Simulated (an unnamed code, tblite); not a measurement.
Forces on Si₃N₅⁻ at its PBE0-D4/def2-SVPD geometry. Total charge -1; singlet.

The xTB rows come from tblite. The restricted singlet is unstable towards broken spin symmetry in Hartree–Fock (as tested in another run); at PBE-D4/def2-TZVPD this wasn't settled. Another isomer (singlet) lies 1.79 eV lower at PBE0-D4/def2-TZVPD; other spin states weren't run for this one.

GFN1-xTB (tblite), largest force 1.95 eV/Å:

```xyz
8
positions Å, forces eV/Å
Si   -1.030    2.249    0.822    0.162   -0.236   -1.134
Si    0.109    0.259   -0.059   -0.365    1.429   -0.423
Si    0.774   -2.587    1.239    0.455   -1.590    0.990
N     0.011    0.753   -1.758   -0.274   -1.017    0.988
N    -0.306    1.983   -1.776    0.927    0.904   -1.453
N    -1.072    2.507   -0.872   -0.764    0.063    1.767
N     0.360   -1.316    0.301    0.118   -0.408   -0.135
N     1.153   -3.848    2.104   -0.259    0.854   -0.600
```

GFN2-xTB (tblite), largest force 1.82 eV/Å:

```
Si 0.592 -1.149 -1.283
Si -0.459 1.363 0.111
Si 0.390 -1.148 0.908
N 0.393 0.024 1.248
N -0.863 -0.142 -0.180
N 0.196 0.872 0.146
N -0.052 -0.433 -0.489
N -0.197 0.613 -0.462
```

PBE-D4/def2-TZVPD (unnamed code), largest force 0.92 eV/Å:

```
Si -0.049 0.054 0.274
Si 0.013 0.216 0.144
Si -0.111 0.491 -0.289
N 0.246 -0.786 -0.402
N 0.072 0.449 -0.129
N -0.292 0.273 0.099
N -0.044 -0.112 -0.081
N 0.166 -0.585 0.384
```

Wall times with 8 atoms in the input: PBE-D4/def2-TZVPD single point in the unnamed code, 5 s on 4 threads, on Arm Neoverse V1. The hosts were shared, so the times are rough. The unnamed code was a development build.
